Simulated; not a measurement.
Q: Charge is removed step by step from the 6s1/2 level of No+, starting from [Rn] 5f14 7s1. Code: a radial shooting solver on a logarithmic mesh with Libxc functionals. Model: Dirac Kohn-Sham, PBEsol, spin-unpolarised, spherical densities, finite nucleus; Fermi nuclear charge, rms radius 5.9 fm (estimated from 0.836 A^(1/3) + 0.57 fm). At the starting occupation the eigenvalue is -70.368 eV. Estimate the energy to remove one whole electron from this level, the eigenvalue at the end, and how far E(n) bends from a straight line.

A: Delta-SCF 77.160 eV; final eigenvalue -84.177 eV; the deviation from the straight line is -1.728 eV at 0.5 electron removed, the largest on the grid computed. Slater's transition state (half an electron removed) gives 77.104 eV. Integrating minus the eigenvalue over the occupation (Janak's theorem) gives 77.160 eV. The mean slope of the eigenvalue, de/dn, is 13.8 eV per electron.

Cost: 5 timed runs behind this took 0.26 to 0.28 s of wall time each (median 0.27 s), on one thread (processor not recorded).
